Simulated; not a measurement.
A set of 12 reactions (ligand exchange), with CCSD(T)/CBS values in kJ/mol:

| reaction | ΔE |
| --- | --- |
| `[CH3][AlH][O]BN` + `[NH2][AlH2]` → `[CH3][AlH][NH][AlH2]` + `NBO` | 44.7 |
| `N=C(O)[SiH3]` + `OB(O)Cl` → `OB(Cl)O[SiH3]` + `N=CO` | -100.5 |
| `CC1([SiH3])BC1` + `[OH][GeH]([F])[F]` → `[F][GeH]([F])[O][SiH3]` + `CC1BC1` | -82.3 |
| `CB[SiH2][SiH2][AlH2]` + `NC=[Se]` → `CBNC=[Se]` + `[AlH2][SiH2][SiH3]` | -130.4 |
| `[SiH3][O][GeH2][SH]` + `OC(O)(O)F` → `OC(O)(F)O[SiH3]` + `[OH][GeH2][SH]` | 14.7 |
| `C=C[SiH](F)[SiH2]F` + `S[SiH2]Cl` → `C=C[SiH](F)S[SiH2]Cl` + `F[SiH3]` | -97.5 |
| `CO[SiH](F)S[SiH2]Cl` + `BNCC` → `BN(CC)[SiH2]Cl` + `CO[SiH](F)S` | 21.0 |
| `O[SiH]([GeH3])[CH2][GaH2]` + `C[SiH2]O` → `C[SiH2][O][GeH3]` + `O[SiH2][CH2][GaH2]` | -23.2 |
| `[SiH3][SiH2][SiH2][SiH2][GeH2][SiH3]` + CH₃NH₂ → `C[NH][GeH2][SiH3]` + `[SiH3][SiH2][SiH2][SiH3]` | 40.6 |
| `CC[Se]BF` + `C#C[SeH]` → `C#C[Se]BF` + `CC[SeH]` | 7.5 |
| `O[SiH](O)S[SiH2]Cl` + `F[Si](F)(S)Cl` → `F[Si](F)(Cl)S[SiH2]Cl` + `O[SiH](O)S` | 6.7 |
| `[F][AlH][SiH2]Cl` + `BN[SiH2][SiH3]` → `BN([SiH2][SiH3])[SiH2]Cl` + `[F][AlH2]` | -58.6 |

Computed with an electronic-structure code on PBE0-D4/def2-TZVP structures; ΔE is electronic, products minus reactants. CCSD(T)/CBS is the MP2 limit (def2-TZVPP, def2-QZVPP) plus CCSD(T) − MP2 in def2-TZVPP, frozen cores. This one scheme is used for every species. Functionals use def2-TZVPP. For Ga, Ge, Se outer-core shells are correlated without core-valence functions, which leaves a few kJ/mol of doubt a bond. Scalar relativity is left out up to krypton. One conformer a species, not always the lowest. Close contacts that the SMILES don't draw, and that count in the energies: Ga···O 2.24 Å in `O[SiH]([GeH3])[CH2][GaH2]`; Ga···O 2.24 Å in `O[SiH2][CH2][GaH2]`.

Give the mean, mean absolute and largest difference (level minus CCSD(T)/CBS, kJ/mol) for: PBE-D4, r2SCAN-D4, B2PLYP, PBE, PBE0, MP2/def2-TZVPP, CCSD/def2-TZVPP, CCSD(T)/def2-TZVPP, HF/def2-QZVPP, MP2/def2-QZVPP, SCS-MP2/def2-QZVPP, HF/CBS(def2), MP2/CBS(def2), CCSD/CBS(def2). (Best estimate.)

The calculation gave: 
```csv
level,mean,mean absolute,largest
PBE-D4,9.8,10.9,22.2
r2SCAN-D4,3.3,3.6,9.9
B2PLYP,-1.8,5.0,-12.2
PBE,9.9,11.1,33.1
PBE0,6.8,7.4,25.2
MP2/def2-TZVPP,-4.0,4.6,-12.0
CCSD/def2-TZVPP,-2.5,3.9,-8.1
CCSD(T)/def2-TZVPP,-1.5,2.1,-5.4
HF/def2-QZVPP,-10.8,15.2,-34.4
MP2/def2-QZVPP,-3.4,3.8,-12.8
SCS-MP2/def2-QZVPP,-5.2,5.7,-14.3
HF/CBS(def2),-10.9,15.3,-34.7
MP2/CBS(def2),-2.4,3.3,-13.6
CCSD/CBS(def2),-1.0,2.2,-5.3
```

The largest T1 diagnostic in the set is 0.017, for `CBNC=[Se]` (customary mark 0.02).

CCSD(T)/CBS is a level of theory with its own doubt, and the functionals carry their triple-zeta basis error, so these figures describe this set and don't rank the functionals.

Wall times of runs on species here (4 to 20 atoms): PBE-D4/def2-TZVPP single point (48 runs), 0.4 to 9.5 s each on 2 to 4 threads, plus one NVIDIA H100 GPU for 8 of the runs; r2SCAN-D4/def2-TZVPP single point (48 runs), 0.75 to 17 s each on 2 to 4 threads, plus one NVIDIA H100 GPU for 8 of the runs; PBE0-D4/def2-TZVP relaxation (48 runs), 1.4 s to 3.1 min each on 2 to 4 threads, plus one NVIDIA H100 GPU for 10 of the runs; PBE0-D4/def2-TZVP vibrational analysis (34 runs), 3 s to 7.5 min each on 2 to 4 threads, plus one NVIDIA H100 GPU for 3 of the runs. They ran on various AMD EPYC, Arm Neoverse and Intel Xeon processors (where recorded). Some hosts and some GPUs were shared, and the program was a development build.
